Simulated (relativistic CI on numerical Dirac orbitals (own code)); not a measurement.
## Forbidden transitions in Sg87+

Method of calculation: Dirac-Coulomb-Breit CI, KLI orbitals optimised for each configuration, model QED, unscaled Slater integrals (own radial code, finite nucleus).

CI space (outside the closed core [Ne]): 3s2.3p6.3d, 3s2.3p5.3d2, 3s.3p6.3d2, 3s2.3p6.4s, 3s2.3p6.4p, 3s2.3p6.4d, 3s2.3p5.3d.4s, 3s2.3p6.4f, 3s2.3p5.3d.4p, 3p6.3d3, 3p5.3d4, 3p5.3d3.4s. Double excitations out of closed p, d and f shells are left out; levels of such configurations are missing from the list, as are those of other unlisted configurations, and high levels can miss mixing partners. These lack a partner that the ground configuration has and come out too high: 3s2.3p5.3d.4p.

```csv
λ vac (Å),Lower,Upper,Type,A (s⁻¹),E lower (eV),E upper (eV)
5.7632,3s2.3p5.3d2 4D°_5/2 [8],3s2.3p5.3d2 4P°_1/2 [40],E2,2.59e+09,807.15,2958.44
5.7812,3s2.3p5.3d2 4G°_11/2 [23],3s2.3p5.3d2 2G°_9/2 [50],E2,2.47e+09,1216.56,3361.16
5.7812,3s2.3p5.3d2 4G°_11/2 [23],3s2.3p5.3d2 2G°_9/2 [50],M1,4.70e+10,1216.56,3361.16
5.8118,3s2.3p5.3d2 4G°_11/2 [23],3s2.3p5.3d2 4D°_7/2 [48],E2,7.44e+09,1216.56,3349.88
5.8137,3s2.3p5.3d2 2H°_11/2 [12],3s2.3p5.3d2 2H°_9/2 [41],E2,2.45e+09,827.24,2959.87
5.8137,3s2.3p5.3d2 2H°_11/2 [12],3s2.3p5.3d2 2H°_9/2 [41],M1,4.66e+10,827.24,2959.87
5.8159,3s2.3p5.3d2 4D°_3/2 [11],3s2.3p5.3d2 4P°_1/2 [40],M1,3.34e+09,826.61,2958.44
5.8246,3s2.3p5.3d2 2G°_7/2 [14],3s2.3p5.3d2 2H°_9/2 [41],M1,2.53e+09,831.23,2959.87
5.8280,3s2.3p5.3d2 4G°_9/2 [9],3s2.3p5.3d2 4G°_7/2 [35],M1,3.93e+10,811.37,2938.75
5.8289,3s2.3p5.3d2 4F°_9/2 [25],3s2.3p5.3d2 2G°_9/2 [50],E2,3.63e+09,1234.09,3361.16
5.8289,3s2.3p5.3d2 4F°_9/2 [25],3s2.3p5.3d2 2G°_9/2 [50],M1,2.30e+10,1234.09,3361.16
5.8481,3s2.3p5.3d2 4F°_7/2 [10],3s2.3p5.3d2 4G°_7/2 [35],M1,1.20e+10,818.68,2938.75
5.8538,3s2.3p5.3d2 2D°_5/2 [24],3s2.3p5.3d2 4D°_7/2 [48],M1,9.45e+09,1231.86,3349.88
5.8599,3s2.3p5.3d2 4F°_9/2 [25],3s2.3p5.3d2 4D°_7/2 [48],E2,3.90e+09,1234.09,3349.88
5.8599,3s2.3p5.3d2 4F°_9/2 [25],3s2.3p5.3d2 4D°_7/2 [48],M1,1.97e+10,1234.09,3349.88
5.8627,3s2.3p5.3d2 2P°_1/2 [27],3s2.3p5.3d2 2P°_3/2 [51],M1,1.93e+10,1253.61,3368.42
5.8641,3s2.3p5.3d2 2S°_1/2 [15],3s2.3p5.3d2 4P°_1/2 [40],M1,1.42e+10,844.13,2958.44
5.8761,3s2.3p5.3d2 2G°_7/2 [16],3s2.3p5.3d2 2H°_9/2 [41],E2,2.55e+09,849.91,2959.87
5.8761,3s2.3p5.3d2 2G°_7/2 [16],3s2.3p5.3d2 2H°_9/2 [41],M1,5.35e+09,849.91,2959.87
5.8789,3s2.3p5.3d2 2F°_7/2 [26],3s2.3p5.3d2 4D°_7/2 [48],M1,3.57e+09,1240.92,3349.88
5.8830,3s2.3p5.3d2 2G°_7/2 [14],3s2.3p5.3d2 4G°_7/2 [35],M1,1.05e+10,831.23,2938.75
5.8896,3s2.3p5.3d2 4D°_5/2 [17],3s2.3p5.3d2 4P°_1/2 [40],E2,6.47e+09,853.29,2958.44
5.8942,3s2.3p5.3d2 2G°_9/2 [18],3s2.3p5.3d2 2H°_9/2 [41],E2,3.37e+09,856.39,2959.87
5.8942,3s2.3p5.3d2 2G°_9/2 [18],3s2.3p5.3d2 2H°_9/2 [41],M1,2.22e+10,856.39,2959.87
5.9055,3s2.3p5.3d2 4D°_5/2 [17],3s2.3p5.3d2 4D°_3/2 [38],M1,3.31e+10,853.29,2952.75
5.9094,3s2.3p5.3d2 4S°_3/2 [19],3s2.3p5.3d2 4P°_1/2 [40],E2,2.12e+09,860.35,2958.44
5.9094,3s2.3p5.3d2 4S°_3/2 [19],3s2.3p5.3d2 4P°_1/2 [40],M1,3.44e+10,860.35,2958.44
5.9428,3s2.3p5.3d2 2F°_7/2 [28],3s2.3p5.3d2 2G°_9/2 [50],E2,3.16e+09,1274.88,3361.16
5.9428,3s2.3p5.3d2 2F°_7/2 [28],3s2.3p5.3d2 2G°_9/2 [50],M1,6.98e+09,1274.88,3361.16
5.9751,3s2.3p5.3d2 2F°_7/2 [28],3s2.3p5.3d2 4D°_7/2 [48],M1,2.48e+10,1274.88,3349.88
5.9921,3s2.3p5.3d2 2D°_3/2 [20],3s2.3p5.3d2 4P°_1/2 [40],M1,4.60e+09,889.32,2958.44
6.0095,3s2.3p5.3d2 2F°_5/2 [21],3s2.3p5.3d2 2H°_9/2 [41],E2,2.42e+09,896.72,2959.87
6.0362,3s2.3p5.3d2 2D°_5/2 [30],3s2.3p5.3d2 2G°_9/2 [50],E2,2.10e+09,1307.17,3361.16
6.0395,3s2.3p5.3d2 2P°_1/2 [22],3s2.3p5.3d2 4P°_1/2 [40],M1,1.98e+10,905.55,2958.44
6.0696,3s2.3p5.3d2 2D°_5/2 [30],3s2.3p5.3d2 4D°_7/2 [48],M1,1.94e+10,1307.17,3349.88
6.0716,3s2.3p5.3d2 2F°_5/2 [21],3s2.3p5.3d2 4G°_7/2 [35],M1,7.52e+09,896.72,2938.75
29.846,3s2.3p5.3d2 4F°_7/2 [10],3s2.3p5.3d2 4F°_9/2 [25],M1,3.44e+08,818.68,1234.09
30.288,3s2.3p5.3d2 2G°_7/2 [6],3s2.3p5.3d2 2G°_7/2 [14],M1,2.07e+08,421.88,831.23
30.416,3s2.3p6.3d 2D_3/2 [1],3s2.3p6.3d 2D_5/2 [2],M1,3.71e+08,0.00,407.63
30.599,3s2.3p5.3d2 4G°_9/2 [9],3s2.3p5.3d2 4G°_11/2 [23],M1,5.03e+08,811.37,1216.56
30.722,3s2.3p5.3d2 4P°_5/2 [13],3s2.3p5.3d2 2D°_5/2 [24],M1,3.31e+08,828.29,1231.86
31.236,3s2.3p5.3d2 4D°_3/2 [3],3s2.3p5.3d2 4D°_5/2 [8],M1,3.81e+08,410.23,807.15
31.306,3s2.3p5.3d2 2P°_3/2 [7],3s2.3p5.3d2 4S°_3/2 [19],M1,3.34e+08,464.30,860.35
31.832,3s2.3p5.3d2 2G°_7/2 [6],3s2.3p5.3d2 4G°_9/2 [9],M1,5.29e+08,421.88,811.37
31.846,3s2.3p5.3d2 2H°_11/2 [12],3s2.3p5.3d2 4G°_11/2 [23],M1,1.69e+08,827.24,1216.56
```

Terms are leading LS components. Brackets give the number of a level in order of energy, since labels repeat. The list gives strong lines, with weight on those to low levels, among the lowest 200 of 570 levels, so that lines to higher ones, which can be the strongest, are missing. Levels whose partners in the same complex of configurations lie outside the list can be far off, and so can their lines. Rates are taken at the computed energies, electric ones in the length gauge.

At this charge energies of transitions that change n are usually good to better than 1 %, and those within a shell (Δn = 0) to a few per cent.

LS names give the leading component of a level, which can be under half, so a name can repeat, a term be missing and a line seem to break the LS rules.

Run time: the calculation behind this took 0.67 s of wall time on one thread of Intel Xeon Platinum 8375C (Ice Lake). The host was shared with other jobs.
